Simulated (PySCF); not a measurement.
Ranking problems on computed properties.

Species are written as SMILES; each is one conformer at its optimised geometry, gas phase, non-relativistic unless stated; the electronic structure was computed with PySCF and density fitting.

The conformers computed, where there is a choice (atom-mapped SMILES and torsion angles):
- `[O:1]=[C:2]([O:3][SiH3:4])[C:5](=[O:6])[O:7][CH:8]1[CH2:9][CH2:10][CH2:11]1`: O1–C2–O3–Si4 2°, O1–C2–C5–O6 -116°, C2–C5–O7–C8 -178°, C5–O7–C8–C9 -157°
- `[CH2:1]=[CH:2][P@:3]1(=[O:4])[CH:5]=[CH:6][C:7]([CH3:8])=[CH:9]1`: C1–C2–P3–O4 -1°
- `[CH3:1][S:2][c:3]1[p:4][cH:5][p:6][c:7]([CH3:8])[p:9]1`: C1–S2–C3–P4 0°
- `[CH:1]#[C:2][P@@:3](=[O:4])([CH:5]=[CH2:6])[CH:7]1[CH2:8][CH2:9]1`: C2–P3–C5–C6 -128°, C2–P3–C7–C8 158°
- `[CH3:1]/[CH:2]=[C:3](/[CH3:4])[CH2:5][CH2:6][CH3:7]`: C2–C3–C5–C6 -85°, C3–C5–C6–C7 180°
- `[CH3:1][O:2][c:3]1[cH:4][cH:5][cH:6][p:7][c:8]1[CH3:9]`: C1–O2–C3–C4 0°
- `[CH3:1][S:2][CH2:3][P:4]([CH3:5])[CH2:6][C:7]#[N:8]`: C1–S2–C3–P4 -164°, S2–C3–P4–C5 -164°, C3–P4–C6–C7 -164°
- `[CH3:1][CH2:2][CH2:3][CH:4]1[CH2:5][CH2:6][CH2:7]1`: C1–C2–C3–C4 178°, C2–C3–C4–C5 176°
- `[CH3:1][N+:2]#[C:3][CH2:4][S@:5]([CH3:6])=[O:7]`: N2–C3–C4–S5 0°, C3–C4–S5–C6 107°

The conformers of `CS[C@@H]1CC[C+](C)C1` aren't listed.

Problem. Rank by dipole moment, highest first (PBE0/pcSseg-1 at GFN2-xTB geometries).
A. `CSC1=PC=PC(C)=P1`
B. `c1n[nH]cp1`
C. `O=C(O[SiH3])C(=O)OC1CCC1`
D. `C=C[P@]1(=O)C=CC(C)=C1`

Solution. D (4.54 D), B (2.42 D), C (2.02 D), A (0.93 D).

Problem. Give the two extremes of that set in atomic units.

Solution. `CSc1pcpc(C)p1`: 0.36 au; `C=C[P@]1(=O)C=CC(C)=C1`: 1.79 au.

Problem. Rank by HOMO–LUMO gap, highest first (PBE0/pcSseg-1 at GFN2-xTB geometries).
A. `C#C[P@@](=O)(C=C)C1CC1`
B. `C1=NNC=P1`
C. `C(CC)/C(=C\C)C`
D. `CSc1pcpc(C)p1`

Solution. C (7.49 eV), A (7.16 eV), B (6.52 eV), D (3.90 eV).

Problem. Give the two extremes of that set in kcal/mol.

Solution. `CSc1pcpc(C)p1`: 90 kcal/mol; `C/C=C(/C)CCC`: 173 kcal/mol.

Problem. Rank by smallest rotational constant, highest first (GFN2-xTB).
A. `O=[P@]1(C=CC(C)=C1)C=C`
B. `p1c(C)pc(pc1)SC`
C. `CSCP(C)CC#N`
D. `O=C(O[SiH3])C(=O)OC1CCC1`
E. `C#C[C](F)F` [radical]
F. `COc1cccpc1C`
G. `c1n[nH]cp1`

Solution. G (3.290 GHz), E (2.887 GHz), A (0.906 GHz), F (0.800 GHz), C (0.593 GHz), B (0.455 GHz), D (0.380 GHz).

Problem. By how much do the two ends of that ranking differ?

Solution. By 2.910 GHz, between `c1n[nH]cp1` and `O=C(O[SiH3])C(=O)OC1CCC1`.

Problem. Rank by HOMO energy, highest first (PBE0/pcSseg-1 at GFN2-xTB geometries).
A. `O(c1cccpc1C)C`
B. `[N+](C)#CC[S@@](=O)C`
C. `C1(C)=C[P@](=O)(C=C)C=C1`
D. `CCCC1CCC1`
E. `CS[C@@H]1CC[C+](C)C1`

Solution. A (-6.72 eV), C (-7.00 eV), D (-8.09 eV), E (-10.39 eV), B (-11.74 eV).

Problem. By how much do the two ends of that ranking differ?

Solution. By 5.02 eV, between `COc1cccpc1C` and `C[N+]#CC[S@](C)=O`.

Cost: 12 timed runs behind this (inputs of 6 to 21 atoms) took 5.7 s to 1.7 min of wall time each (median 39 s), on one thread of various Arm Neoverse and Intel Xeon processors (where recorded). Some hosts were shared with other jobs, which can slow a run.
